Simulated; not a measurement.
Consider the ligand exchange at a Ge–F bond: `C[O][GeH]([OH])[F]` + CH₃OH → `C[O][GeH]([OH])[O]C` + H–F.

Isolated molecules relaxed with PBE0-D4/def2-TZVP; ΔE leaves out vibrations. CBS: MP2 limit from def2 TZ/QZ plus the TZ coupled-cluster correction, frozen cores. This one scheme is used for every species. DFT in def2-TZVPP. B3LYP here is the variant with VWN-RPA as its local correlation; programs differ in this. For Ge outer-core shells are correlated without core-valence functions, which leaves a few kJ/mol of doubt a bond. Scalar relativity is left out up to krypton. One conformer a species, not always the lowest.

```tsv
species	B3LYP-D4 energy (Eh)
`C[O][GeH]([OH])[F]`	-2368.68034
CH₃OH	-115.78095
`C[O][GeH]([OH])[O]C`	-2383.95549
H–F	-100.49283
```

Question: Work out ΔE.

Answer: ΔE = (-2383.95549) + (-100.49283) − (-2368.68034) − (-115.78095) = 0.01297 Eh = +8.1 kcal/mol. CCSD(T)/CBS gives +6.3 kcal/mol.

Largest T1 diagnostic among the species: 0.012.

In def2-TZVPP, CCSD(T) changes the Hartree–Fock value by −4.6 kcal/mol (the triples alone add −0.6 kcal/mol) and MP2 changes it by −5.2 kcal/mol. The D4 term adds −2.3 kcal/mol with B3LYP and −1.3 kcal/mol with PBE0; it sums over pairs of atoms, weighted by their polarisabilities, and B3LYP, whose exchange is more repulsive, gets the larger term.

Wall times of runs on species here (2 to 14 atoms): PBE0-D4/def2-TZVPP single point (4 runs), 0.15 to 4 s each on 2 threads, plus one NVIDIA H100 GPU for one of the runs; PBE0-D4/def2-TZVP vibrational analysis (2 runs), 1.2 to 29 s each on 2 threads. The processor was AMD EPYC 7R13 (where recorded). Some hosts and some GPUs were shared with other jobs. The program was a development build.
